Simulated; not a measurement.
Reactions of C2H3AlF2, SMILES `FC(F)=[CH][AlH2]`.

Calculated with an electronic-structure code (gas phase, PBE0-D4/def2-TZVP geometries, no zero-point term in ΔE). CCSD(T)/CBS adds triple-zeta CCSD(T) − MP2 to the extrapolated MP2 energy (def2 sets, frozen cores). This one scheme is used for every species. Functionals use def2-TZVPP. B3LYP here is the variant with VWN-RPA as its local correlation; programs differ in this. For Br outer-core shells are correlated without core-valence functions, which leaves a few kJ/mol of doubt a bond. Scalar relativity is left out up to krypton. One conformer a species, not always the lowest. Close contacts that the SMILES don't draw, and that count in the energies: Cl···Al 2.53 Å in `[AlH2][SiH2][SiH2]Cl`.

```tsv
reaction	CCSD(T)/CBS(def2) (kcal/mol)
`FC(F)=[CH][AlH2]` + `N=C=O` → `O=C=[N][AlH2]` + `C=C(F)F`	-28.8
`FC(F)=[CH][AlH2]` + `C=CN([SiH3])C=O` → `O=C[N]([AlH2])[SiH3]` + `C=CC=C(F)F`	-23.3
`FC(F)=[CH][AlH2]` + HBr → `[AlH2][Br]` + `C=C(F)F`	?
`FC(F)=[CH][AlH2]` + `C=C(F)[SiH2]N` → `C=C(F)[SiH2][AlH2]` + `NC=C(F)F`	?
`FC(F)=[CH][AlH2]` + CH₃OH → `CO/C(F)=[CH]/[AlH2]` + H–F	-7.4
`FC(F)=[CH][AlH2]` + `[SiH3][SiH2]Cl` → `[AlH2][SiH2][SiH2]Cl` + `C=C(F)F`	-1.7
```

(1) Fill in the missing values. (An estimate is asked.)

Largest T1 diagnostic: 0.018, for `N=C=O`.

Results:

(1) The calculation gave: `FC(F)=[CH][AlH2]` + HBr → `[AlH2][Br]` + `C=C(F)F`: -33.5 kcal/mol; `FC(F)=[CH][AlH2]` + `C=C(F)[SiH2]N` → `C=C(F)[SiH2][AlH2]` + `NC=C(F)F`: +36.4 kcal/mol.

Wall times of runs on species here (2 to 13 atoms): PBE0-D4/def2-TZVPP single point (17 runs), 0.15 to 7 s each on 2 to 4 threads; CCSD(T)/def2-TZVPP single point (17 runs), 0.25 s to 8.5 min each on 2 to 4 threads, plus one NVIDIA H100 GPU for one of the runs. They ran on various AMD EPYC, Arm Neoverse and Intel Xeon processors (where recorded). Some hosts and some GPUs were shared, and the program was a development build.
